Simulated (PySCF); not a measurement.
PySCF input for Al(OH)3(NH3) (AlH6NO3), SMILES N.[OH][Al]([OH])[OH] (of its parts, which are bonded in the computed structure), neutral, multiplicity 1, TDDFT-PBE/def2-SVPD. The structure is a stationary point at B3LYP-D3(BJ)/def2-SVP. The structure was generated by enumeration; whether it is a known compound was not checked. The values are those of a single conformer.

```python
import numpy as np
from pyscf import gto, scf, dft, tdscf

mol = gto.M(
    atom='''
    Al    0.00000000    0.00000001    0.24351954
    O    -0.53268379    1.62733288    0.51191016
    H    -1.25245463    1.82075673    1.11811559
    O     1.67565350   -0.35234873    0.51191018
    H     2.20304888    0.17427920    1.11811560
    O    -1.14296970   -1.27498413    0.51191022
    H    -0.95059424   -1.99503586    1.11811566
    N    -0.00000001   -0.00000004   -1.77690161
    H     0.94246553   -0.19152194   -2.12254472
    H    -0.30536995    0.91196002   -2.12254473
    H    -0.63709562   -0.72043819   -2.12254469
    ''',
    basis='def2-SVPD',
    charge=0,
    spin=0,
    symmetry=True,
    max_memory=1600,
    verbose=4,
)
mf = dft.RKS(mol, xc='pbe').density_fit(auxbasis='def2-universal-jkfit')
mf.grids.level = 3
mf.conv_tol = 1e-9
mf.max_cycle = 100
mf.kernel()
mf.grids = dft.Grids(mol).set(level=1).build(with_non0tab=True)  # coarser grid for the response kernel
td = tdscf.TDDFT(mf)
td.singlet = True
td.nstates = 10
td.conv_tol = 1e-4
td.positive_eig_threshold = 1e-6
td.kernel(x0=td.get_init_guess(mf, 15))
td.analyze()
tt = tdscf.TDA(mf)
tt.singlet = False
tt.nstates = 4
tt.conv_tol = 1e-4
tt.positive_eig_threshold = 1e-6
tt.kernel(x0=tt.get_init_guess(mf, 9))
tt.analyze(verbose=3)
```

Output:

```
PySCF version 2.14.0

[INPUT] verbose = 4
[INPUT] num. atoms = 11
[INPUT] num. electrons = 50
[INPUT] charge = 0
[INPUT] spin (= nelec alpha-beta = 2S) = 0
[INPUT] symmetry True subgroup None
[INPUT] Mole.unit = angstrom
[INPUT] Symbol           X                Y                Z      unit          X                Y                Z       unit  Magmom
[INPUT]  1 Al     0.000000000000   0.000000010000   0.243519540000 AA    0.000000000000   0.000000018897   0.460185236580 Bohr   0.0
[INPUT]  2 O     -0.532683790000   1.627332880000   0.511910160000 AA   -1.006626474095   3.075213456700   0.967370002782 Bohr   0.0
[INPUT]  3 H     -1.252454630000   1.820756730000   1.118115590000 AA   -2.366796234143   3.440731559159   2.112932240706 Bohr   0.0
[INPUT]  4 O      1.675653500000  -0.352348730000   0.511910180000 AA    3.166526194669  -0.665842600038   0.967370040577 Bohr   0.0
[INPUT]  5 H      2.203048880000   0.174279200000   1.118115600000 AA    4.163159022230   0.329339957208   2.112932259604 Bohr   0.0
[INPUT]  6 O     -1.142969700000  -1.274984130000   0.511910220000 AA   -2.159899701676  -2.409370818867   0.967370116166 Bohr   0.0
[INPUT]  7 H     -0.950594240000  -1.995035860000   1.118115660000 AA   -1.796362769189  -3.770071384086   2.112932372987 Bohr   0.0
[INPUT]  8 N     -0.000000010000  -0.000000040000  -1.776901610000 AA   -0.000000018897  -0.000000075589  -3.357857393199 Bohr   0.0
[INPUT]  9 H      0.942465530000  -0.191521940000  -2.122544720000 AA    1.781001733543  -0.361924013445  -4.011028207942 Bohr   0.0
[INPUT] 10 H     -0.305369950000   0.911960020000  -2.122544730000 AA   -0.577065572172   1.723354674353  -4.011028226839 Bohr   0.0
[INPUT] 11 H     -0.637095620000  -0.720438190000  -2.122544690000 AA   -1.203936236960  -1.361430868777  -4.011028151250 Bohr   0.0

nuclear repulsion = 250.221529755209
point group symmetry = C3, use subgroup C1
symmetry origin: [-7.55890550e-10 -1.13383566e-09 -2.26767135e-09]
symmetry axis x: [9.99993397e-01 3.63410722e-03 3.13512664e-08]
symmetry axis y: [-3.63410722e-03  9.99993397e-01 -3.40226615e-08]
symmetry axis z: [-3.14747014e-08  3.39085032e-08  1.00000000e+00]
num. orbitals of irrep A = 161
number of shells = 69
number of NR pGTOs = 231
number of NR cGTOs = 161
basis = def2-SVPD
ecp = {}


[settings echo left out]
init E= -526.057722870566
  HOMO = -0.38972398795936  LUMO = -0.0782053993632696  gap/eV = 8.47685
cycle= 1 E= -525.546884183031  delta_E= 0.511  |g|= 1.47  |ddm|= 4.24
  HOMO = -0.022040866359461  LUMO = -0.00663482502174961  gap/eV = 0.41922
cycle= 2 E= -522.226705773315  delta_E= 3.32  |g|= 3.87  |ddm|=  118
  HOMO = -0.284921952287214  LUMO = -0.0563467305618581  gap/eV = 6.21985
cycle= 3 E= -525.948842549232  delta_E= -3.72  |g|= 0.29  |ddm|=  117
  HOMO = -0.233689116243586  LUMO = -0.0497070951245018  gap/eV = 5.00641
cycle= 4 E= -525.955807072216  delta_E= -0.00696  |g|= 0.277  |ddm|= 0.732
  HOMO = -0.224990889188508  LUMO = -0.0420803905798475  gap/eV = 4.97725
cycle= 5 E= -525.971521438025  delta_E= -0.0157  |g|= 0.0348  |ddm|= 0.38
  HOMO = -0.22894529290002  LUMO = -0.0421251428280396  gap/eV = 5.08364
cycle= 6 E= -525.971816907235  delta_E= -0.000295  |g|= 0.00917  |ddm|= 0.0709
  HOMO = -0.229188450283149  LUMO = -0.0420415163588923  gap/eV = 5.09253
cycle= 7 E= -525.971834809175  delta_E= -1.79e-05  |g|= 0.00176  |ddm|= 0.0214
  HOMO = -0.229335191128612  LUMO = -0.0421271279728033  gap/eV = 5.09419
cycle= 8 E= -525.971835510259  delta_E= -7.01e-07  |g|= 0.000289  |ddm|= 0.00267
  HOMO = -0.229341459417496  LUMO = -0.042125442964426  gap/eV = 5.09441
cycle= 9 E= -525.971835528184  delta_E= -1.79e-08  |g|= 5.56e-05  |ddm|= 0.000583
  HOMO = -0.229345389315084  LUMO = -0.0421266682415702  gap/eV = 5.09448
cycle= 10 E= -525.971835528304  delta_E= -1.2e-10  |g|= 5.09e-05  |ddm|= 0.000127
  HOMO = -0.229346489563553  LUMO = -0.0421267675641239  gap/eV = 5.09451
cycle= 11 E= -525.971835528788  delta_E= -4.84e-10  |g|= 1.17e-05  |ddm|= 5.61e-05
  HOMO = -0.229346512870252  LUMO = -0.0421266065340511  gap/eV = 5.09451
Extra cycle  E= -525.97183552869  delta_E= 9.86e-11  |g|= 2.54e-05  |ddm|= 3.53e-05
converged SCF energy = -525.97183552869
tot grids = 41848
Overwritten attributes  positive_eig_threshold  of <class 'pyscf.tdscf.rks.CasidaTDDFT'>


******** <class 'pyscf.tdscf.rks.CasidaTDDFT'> for <class 'pyscf.df.df_jk.DFRKS'> ********
nstates = 10 singlet
deg_eia_thresh = 1.000e-03
wfnsym = None
conv_tol = 0.0001
eigh lindep = 1e-12
eigh level_shift = 0
eigh max_cycle = 100


Excitation energies (eV)
[5.14539101 5.3491804  5.34929459 6.03812126 6.03824237 6.37119092
 6.65042187 6.66045293 6.66054474 7.09847848]

** Singlet excitation energies and oscillator strengths **
Excited State   1:    A      5.14539 eV    240.96 nm  f=0.0420
      25 -> 26       -0.70630
Excited State   2:    A      5.34918 eV    231.78 nm  f=0.0162
      24 -> 26        0.70209
Excited State   3:    A      5.34929 eV    231.78 nm  f=0.0162
      23 -> 26       -0.70209
Excited State   4:    A      6.03812 eV    205.34 nm  f=0.0135
      21 -> 26        0.24211
      22 -> 26        0.66243
Excited State   5:    A      6.03824 eV    205.33 nm  f=0.0135
      21 -> 26        0.66243
      22 -> 26       -0.24211
Excited State   6:    A      6.37119 eV    194.60 nm  f=0.0006
      25 -> 27        0.70518
Excited State   7:    A      6.65042 eV    186.43 nm  f=0.0421
      20 -> 26        0.70342
Excited State   8:    A      6.66045 eV    186.15 nm  f=0.0291
      24 -> 27        0.69023
Excited State   9:    A      6.66054 eV    186.15 nm  f=0.0291
      23 -> 27       -0.69023
Excited State  10:    A      7.09848 eV    174.66 nm  f=0.0244
      24 -> 27       -0.10107
      25 -> 28        0.55318
      25 -> 29        0.41105

** Transition electric dipole moments (AU) **
state          X           Y           Z        Dip. S.      Osc.
  1        -0.0001      0.0002      0.5772      0.3331      0.0420
  2        -0.0951      0.3380     -0.0003      0.1233      0.0162
  3         0.3380      0.0950     -0.0001      0.1233      0.0162
  4         0.2775      0.1182      0.0000      0.0910      0.0135
  5        -0.1183      0.2775     -0.0000      0.0910      0.0135
  6        -0.0002      0.0000      0.0621      0.0039      0.0006
  7        -0.0011     -0.0014      0.5083      0.2583      0.0421
  8        -0.0285     -0.4213     -0.0017      0.1783      0.0291
  9        -0.4213      0.0286     -0.0012      0.1783      0.0291
 10         0.0681      0.3685     -0.0000      0.1404      0.0244

** Transition velocity dipole moments (imaginary part, AU) **
state          X           Y           Z        Dip. S.      Osc.
  1        -0.0000      0.0000      0.1111      0.0123      0.0435
  2        -0.0193      0.0665     -0.0001      0.0048      0.0162
  3         0.0665      0.0193     -0.0000      0.0048      0.0162
  4         0.0621      0.0280      0.0000      0.0046      0.0139
  5        -0.0280      0.0621     -0.0000      0.0046      0.0139
  6        -0.0000      0.0000      0.0105      0.0001      0.0003
  7        -0.0003     -0.0003      0.1237      0.0153      0.0417
  8        -0.0074     -0.1036     -0.0004      0.0108      0.0294
  9        -0.1036      0.0074     -0.0003      0.0108      0.0294
 10         0.0149      0.0971     -0.0000      0.0096      0.0246

** Transition magnetic dipole moments (imaginary part, AU) **
state          X           Y           Z
  1         0.0002     -0.0001      0.4306
  2         0.5295     -0.2034     -0.0001
  3        -0.2034     -0.5295     -0.0000
  4         0.1155      0.0831     -0.0000
  5        -0.0830      0.1154     -0.0000
  6         0.0000      0.0001      0.4095
  7        -0.0008      0.0008     -0.2249
  8        -0.2696      0.0367      0.0007
  9         0.0367      0.2696      0.0004
 10         0.1349     -0.1448      0.0001
Overwritten attributes  positive_eig_threshold  of <class 'pyscf.tdscf.rks.TDA'>


******** <class 'pyscf.tdscf.rks.TDA'> for <class 'pyscf.df.df_jk.DFRKS'> ********
nstates = 4 triplet
deg_eia_thresh = 1.000e-03
wfnsym = None
conv_tol = 0.0001
eigh lindep = 1e-12
eigh level_shift = 0
eigh max_cycle = 100


Excitation energies (eV)
[5.03856244 5.26785856 5.26795809 5.95535534]

** Triplet excitation energies and oscillator strengths **
Excited State   1:    A      5.03856 eV    246.07 nm  f=0.0000
Excited State   2:    A      5.26786 eV    235.36 nm  f=0.0000
Excited State   3:    A      5.26796 eV    235.36 nm  f=0.0000
Excited State   4:    A      5.95536 eV    208.19 nm  f=0.0000
```

The program stopped with an error.
